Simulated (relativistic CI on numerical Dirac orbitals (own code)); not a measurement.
Energy levels of Lr XCIII

Calculated at this level of theory: Dirac-Coulomb-Breit CI, KLI orbitals optimised for each configuration, a model potential for QED, unscaled Slater integrals (own radial code, finite nucleus).

Configurations in the expansion (outside the closed core [Ne]): 3s, 3p, 3d, 4s, 4p, 4d, 4f, 5s, 5p, 5d, 5f, 5g, 6s, 6p, 6d. Levels of other configurations are missing.

The lowest level is 3s ²S1/2, with 100 % of that term; Hund's rules for 3s give ²S with J = 1/2, in agreement.

| No. | Configuration | Term | J | E (Ry) | % | Next component (%) | Landé g |
| --- | --- | --- | --- | --- | --- | --- | --- |
| 1 | 3s | ²S | 1/2 | 0.000 | 100 |  | 1.959 |
| 2 | 3p | ²P° | 1/2 | 20.306 | 100 |  | 0.622 |
| 3 | 3p | ²P° | 3/2 | 162.631 | 100 |  | 1.304 |
| 4 | 3d | ²D | 3/2 | 183.286 | 100 |  | 0.770 |
| 5 | 3d | ²D | 5/2 | 211.506 | 100 |  | 1.173 |
| 6 | 4s | ²S | 1/2 | 553.939 | 100 |  | 1.979 |
| 7 | 4p | ²P° | 1/2 | 562.152 | 100 |  | 0.643 |
| 8 | 4p | ²P° | 3/2 | 620.281 | 100 |  | 1.317 |
| 9 | 4d | ²D | 3/2 | 628.083 | 100 |  | 0.783 |
| 10 | 4d | ²D | 5/2 | 640.279 | 100 |  | 1.185 |
| 11 | 4f | ²F° | 5/2 | 643.960 | 100 |  | 0.842 |
| 12 | 4f | ²F° | 7/2 | 649.354 | 100 |  | 1.128 |
| 13 | 5s | ²S | 1/2 | 796.927 | 100 |  | 1.988 |
| 14 | 5p | ²P° | 1/2 | 800.983 | 100 |  | 0.652 |
| 15 | 5p | ²P° | 3/2 | 830.053 | 100 |  | 1.323 |
| 16 | 5d | ²D | 3/2 | 833.857 | 100 |  | 0.789 |
| 17 | 5d | ²D | 5/2 | 840.138 | 100 |  | 1.191 |
| 18 | 5f | ²F° | 5/2 | 841.985 | 100 |  | 0.847 |
| 19 | 5f | ²F° | 7/2 | 844.764 | 100 |  | 1.134 |
| 20 | 5g | ²G | 7/2 | 845.005 | 100 |  | 0.879 |
| 21 | 5g | ²G | 9/2 | 846.636 | 100 |  | 1.102 |
| 22 | 6s | ²S | 1/2 | 924.192 | 100 |  | 1.992 |
| 23 | 6p | ²P° | 1/2 | 926.477 | 100 |  | 0.656 |
| 24 | 6p | ²P° | 3/2 | 943.006 | 100 |  | 1.327 |
| 25 | 6d | ²D | 3/2 | 945.148 | 100 |  | 0.792 |
| 26 | 6d | ²D | 5/2 | 948.785 | 100 |  | 1.194 |

Energies count from the lowest computed level; ° marks odd parity.

The mean weight of the leading LS term, summed over parents, in these 26 levels is 100 %, and that of the leading jj configuration (from the same eigenvectors) 100 %.

At this charge energies of transitions that change n are usually good to better than 1 %, and those within a shell (Δn = 0) to a few per cent.

Cost: the calculation behind this took 0.4 s (wall time) on one thread (processor not recorded).
